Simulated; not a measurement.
Db III, configuration [Hg] 5f14 6p5.5 6d2.5 7s1 (fractional occupations, a model configuration). Method: Dirac Kohn-Sham, LDA (Slater exchange, Perdew-Wang correlation), spin-unpolarised, spherical densities, point nucleus; open shells fill j = l - 1/2 first; computed with a radial shooting solver on a logarithmic mesh with Libxc functionals.

Radial electron density D(r) = 4 pi r^2 rho(r):

```
   r/bohr * D(r) (the largest magnitude, 208, reaches the edge; | marks zero)
 0.001039 |             *
 0.001419 |                  *
 0.001939 |                         *
 0.002648 |                                *
 0.003618 |                                       *
 0.004943 |                                            *
 0.006753 |                                              *
 0.009152 |                                            *
   0.0125 |                                        *
  0.01708 |                                        *
  0.02334 |                                               *
  0.03188 |                                                      *
  0.04355 |                                                   *
   0.0595 |                                            *
  0.08129 |                                                   *
    0.111 |                                                    *
   0.1505 |                                      *
   0.2056 |                                       *
   0.2809 |                                    *
   0.3837 |                  *
   0.5243 |               *
   0.7162 |            *
   0.9785 |      *
    1.337 |   *
    1.826 |*
    2.475 |*
    3.381 *
    4.619 *
    6.311 *
```

D(r) has 5 maxima, at r = 0.00659, 0.0343, 0.0977, 0.234, 0.533 bohr, and minima at 0.0148, 0.0605, 0.170, 0.480 bohr, inside which lie 2.16, 10.70, 30.26, 64.05 electrons.

Run time: the run behind this took 0.26 s of wall time on one thread (processor not recorded).
